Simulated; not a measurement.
All-electron atom: Po V in [Hg] (the NIST ground configuration). Calculated with a radial shooting solver on a logarithmic mesh with Libxc functionals: scalar-relativistic Kohn-Sham, PBEsol, spin-polarised, spherical densities, finite nucleus; Fermi nuclear charge, rms radius 5.5628 fm.

Radial electron density D(r) = 4 pi r^2 rho(r):

```
   r/bohr * D(r) (the largest magnitude, 156, reaches the edge; | marks zero)
0.0006915 |  *
0.0009297 |   *
  0.00124 |      *
 0.001667 |         *
 0.002224 |             *
  0.00299 |                   *
 0.003987 |                         *
 0.005361 |                                *
  0.00715 |                                      *
 0.009613 |                                         *
  0.01282 |                                       *
   0.0171 |                                    *
  0.02299 |                                     *
  0.03067 |                                            *
  0.04123 |                                                      *
  0.05499 |                                                      *
  0.07393 |                                             *
  0.09861 |                                             *
   0.1326 |                                                    *
   0.1768 |                                          *
   0.2377 |                              *
   0.3171 |                                   *
   0.4263 |                             *
   0.5686 |              *
   0.7644 |         *
     1.02 |       *
    1.371 |   *
    1.828 |*
    2.458 *
    3.278 *
    4.408 *
```

D(r) has 4 maxima, at r = 0.0102, 0.0480, 0.134, 0.338 bohr, and minima at 0.0199, 0.0854, 0.242 bohr, inside which lie 1.87, 10.96, 30.10 electrons.

Timing: the calculation behind this took 0.47 s of wall time on one thread (processor not recorded).
